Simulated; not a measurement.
Correlation energies from several functionals, in hartree. Species: Cr+ [Ar] 3d5; Rb [Kr] 5s1; Cd+ [Kr] 4d10 5s1. All-electron calculation, non-relativistic Kohn-Sham, exchange-only PBE, spin-polarised, spherical densities, point nucleus. Program: a radial shooting solver on a logarithmic mesh with Libxc functionals. Every spin shell is full or empty, so the densities are truly spherical. Functionals are evaluated on that one density, not self-consistently.

PW92: Cr+ -1.9184; Rb -3.3429; Cd+ -4.5050
VWN5: Cr+ -1.9282; Rb -3.3580; Cd+ -4.5250
PZ: Cr+ -1.9083; Rb -3.3410; Cd+ -4.5024
Wigner: Cr+ -1.1091; Rb -1.9268; Cd+ -2.5018
Chachiyo: Cr+ -1.8816; Rb -3.2953; Cd+ -4.4449
PBE: Cr+ -0.97464; Rb -1.7967; Cd+ -2.5071
LYP: Cr+ -1.0053; Rb -1.7818; Cd+ -2.3914
P86: Cr+ -1.1031; Rb -2.0476; Cd+ -2.8381
PW91: Cr+ -1.0641; Rb -1.9488; Cd+ -2.7091
AM05: Cr+ -1.7584; Rb -3.0903; Cd+ -4.1951
OP (B88): Cr+ -0.96710; Rb -1.7190; Cd+ -2.3236
TPSS: Cr+ -0.97691; Rb -1.7986; Cd+ -2.5078
SCAN: Cr+ -0.97796; Rb -1.7970; Cd+ -2.5038
r2SCAN: Cr+ -0.98465; Rb -1.8120; Cd+ -2.5177
B95: Cr+ -1.1480; Rb -2.1613; Cd+ -3.0478

Time and hardware: 3 timed runs behind this took 0.16 to 0.23 s of wall time each, on one thread (processor not recorded).
